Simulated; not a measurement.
C₁₀H₂₂FeO₄⁻, that is Fe(mmp)2 with one electron more. Total charge -1; quartet. Geometry r2SCAN-D4/def2-SVP, that of the neutral quintet; atoms count from 1.

```xyz
37

Fe   -0.087    0.243    0.438
O    -1.304    1.314   -0.461
C    -0.836    2.425   -1.166
C    -0.745    3.637   -0.227
C    -1.770    2.720   -2.342
C     0.567    2.088   -1.718
O     1.298    1.499   -0.640
C     2.592    1.017   -0.957
H    -1.725    3.795    0.247
H    -0.008    3.441    0.568
H    -0.453    4.558   -0.757
H    -2.766    2.986   -1.955
H    -1.879    1.819   -2.965
H    -1.405    3.550   -2.970
H     1.106    2.981   -2.090
H     0.483    1.349   -2.541
H     2.934    0.451   -0.080
H     3.277    1.856   -1.174
H     2.556    0.342   -1.833
O     1.150   -0.883    1.240
C     0.736   -2.145    1.673
C     0.178   -2.047    3.100
C     1.913   -3.121    1.618
C    -0.369   -2.643    0.715
O    -1.278   -1.554    0.541
C    -2.326   -1.763   -0.391
H     0.936   -1.583    3.749
H    -0.719   -1.406    3.110
H    -0.092   -3.033    3.514
H     2.694   -2.786    2.317
H     2.345   -3.125    0.605
H     1.618   -4.149    1.887
H    -0.913   -3.523    1.110
H     0.071   -2.904   -0.269
H    -2.814   -0.789   -0.530
H    -3.044   -2.509   -0.007
H    -1.925   -2.110   -1.361
```

Single mean-field runs in def2-TZVP are fitted with def2-universal-jkfit. The charge -1 quartet is spin-contaminated (final ⟨S²⟩ up to 3.90, 3.75 for a pure state). The highest occupied level of the charge -1 quartet lies above zero (up to 1.81 eV). By energy differences it is unbound by 0.79 eV (vertical, against the charge 0 quintet, at PBE0-D4/def2-TZVP) and held by the finite basis.

(1) Estimate the Mulliken populations of the heavy atoms from the PBE0/def2-TZVP orbitals of the program.

(2) Where does the spin sit?

(3) And the Mayer bond orders between heavy atoms (over 0.3)?

Answers

(1) 
```json
{"atom": "Fe1", "charge (e)": "0.01", "spin (α − β)": "2.92", "d electrons": "6.73"}
{"atom": "O2", "charge (e)": "-0.61", "spin (α − β)": "0.02", "d electrons": "–"}
{"atom": "C3", "charge (e)": "0.40", "spin (α − β)": "0.02", "d electrons": "–"}
{"atom": "C4", "charge (e)": "-0.39", "spin (α − β)": "0.02", "d electrons": "–"}
{"atom": "C5", "charge (e)": "-0.36", "spin (α − β)": "0.01", "d electrons": "–"}
{"atom": "C6", "charge (e)": "-0.01", "spin (α − β)": "0.00", "d electrons": "–"}
{"atom": "O7", "charge (e)": "-0.26", "spin (α − β)": "0.00", "d electrons": "–"}
{"atom": "C8", "charge (e)": "-0.21", "spin (α − β)": "0.03", "d electrons": "–"}
{"atom": "O20", "charge (e)": "-0.61", "spin (α − β)": "0.02", "d electrons": "–"}
{"atom": "C21", "charge (e)": "0.40", "spin (α − β)": "0.02", "d electrons": "–"}
{"atom": "C22", "charge (e)": "-0.39", "spin (α − β)": "0.02", "d electrons": "–"}
{"atom": "C23", "charge (e)": "-0.36", "spin (α − β)": "0.01", "d electrons": "–"}
{"atom": "C24", "charge (e)": "-0.01", "spin (α − β)": "0.00", "d electrons": "–"}
{"atom": "O25", "charge (e)": "-0.26", "spin (α − β)": "0.00", "d electrons": "–"}
{"atom": "C26", "charge (e)": "-0.21", "spin (α − β)": "0.03", "d electrons": "–"}
```
Mulliken values depend strongly on the basis.

(2) Summed by element: Fe 2.92, O 0.04, C 0.15, H -0.11, of 3 unpaired in all. Largest on single atoms: Fe1 2.92, C26 0.03, C8 0.03.

(3) Fe1–O2 0.63 (1.85 Å); Fe1–O20 0.63 (1.85 Å); O2–C3 1.17 (1.40 Å); C3–C4 0.93 (1.54 Å); C3–C5 0.91 (1.53 Å); C3–C6 0.96 (1.54 Å); C6–O7 0.95 (1.43 Å); O7–C8 0.98 (1.42 Å); O20–C21 1.17 (1.40 Å); C21–C22 0.93 (1.54 Å); C21–C23 0.91 (1.53 Å); C21–C24 0.96 (1.54 Å); C24–O25 0.95 (1.43 Å); O25–C26 0.98 (1.42 Å).
